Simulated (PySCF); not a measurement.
CH₃BO, charge -1, multiplicity 2. Atoms are numbered in the order given.

```xyz
6

B     -0.1027    -1.3167     0.0000
H     -1.3438    -1.3658     0.0000
H      0.3777    -1.8571    -1.0021
H      0.3777    -1.8571     1.0021
O     -0.1588     1.2902     0.0000
C      0.3955     0.2236     0.0000
```
Charge -1, spin multiplicity 2.

The structure is a stationary point at B3LYP-D3(BJ)/def2-SVPD. The multiplicity is an assumed one; other spin states were not compared. The isomer is the one that the SMILES or the coordinates give; other isomers of the formula were not compared.

These are PySCF with PBE/def2-TZVPD values and carry that method's errors.

Gas-phase values at a fixed geometry. A positive occupied level means that this level leaves the electron formally unbound; only the finite basis holds it.

```json
{
  "total_energy": "-139.85466 hartree",
  "point_group": "Cs",
  "α spin, highest occupied and lowest empty level": "2.00 and 3.41 eV",
  "β spin, highest occupied and lowest empty level": "-1.68 and 3.13 eV",
  "dipole_moment_about_the_centre_of_nuclear_charge": "2.63 D",
  "mean_static_polarisability": "77.7 bohr³ (11.51 Å³)",
  "polarisability_principal_values": "55.1, 75.5, 102.5 bohr³",
  "⟨S²⟩": "0.752 (pure state 0.75)"
}
```
